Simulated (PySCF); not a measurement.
Choosing a molecule for a target property.

All species are isolated and taken at one optimised geometry, non-relativistic unless stated. Electronic properties by PySCF.

Dipoles, sizes and rotational constants follow the conformer. The torsions of the flexible species, by atom-mapped SMILES:
- `[CH2:1]=[CH:2][O:3]/[CH:4]=[CH:5]/[C:6](=[CH2:7])[SiH2:8][CH3:9]`: C1–C2–O3–C4 -179°, C2–O3–C4–C5 -179°, C4–C5–C6–C7 180°, C5–C6–Si8–C9 179°
- `[CH3:1][Si@H:2]1[Si@@H:3]([Cl:4])[Si@H:5]([PH2:6])[Si@H:7]1[Cl:8]`: H–P6–Si5–Si3 180°, H–P6–Si5–Si3 87°
- `[CH2:1]=[CH:2][CH2:3][C:4](=[C:5]=[O:6])[SiH2:7][CH2:8][CH3:9]`: C1–C2–C3–C4 -118°, C2–C3–C4–C5 -105°, C3–C4–Si7–C8 -81°, C4–Si7–C8–C9 176°
- `[H]/[N:9]=[CH:8]\[C@H:6]([SiH2:5][C:4]#[C:3][C:2]#[N:1])[SiH3:7]`: C4–Si5–C6–Si7 65°, Si5–C6–C8–N9 -119°

(1) Wanted: HOMO energy below -6.4 eV (PBE0/pcSseg-1) and smallest rotational constant below 0.4 GHz (GFN2-xTB), at GFN2-xTB geometries. Which candidate meets both?
A. `C[Si@H]1[Si@@H](Cl)[Si@H](P)[Si@H]1Cl`
B. `[H]/N=C\[C@@H]([SiH3])[SiH2]C#CC#N`
C. `C=CCC(=C=O)[SiH2]CC`
D. `C=CO/C=C/C(=C)[SiH2]C`

Answers

(1) A. Computed values:
```csv
species,HOMO energy,smallest rotational constant
[H]/N=C\[C@@H]([SiH3])[SiH2]C#CC#N,-7.61 eV,0.532 GHz
C[Si@H]1[Si@@H](Cl)[Si@H](P)[Si@H]1Cl,-7.38 eV,0.382 GHz
C=CCC(=C=O)[SiH2]CC,-6.71 eV,0.666 GHz
C=CO/C=C/C(=C)[SiH2]C,-6.08 eV,0.450 GHz
```

Time and hardware: 4 timed runs behind this (PBE0/pcSseg-1 NMR shielding; inputs of 17 to 21 atoms) needed 35 to 81 s of wall time each, on one thread of Arm Neoverse N1 or Arm Neoverse V2. The hosts were shared with other jobs, which can slow a run.
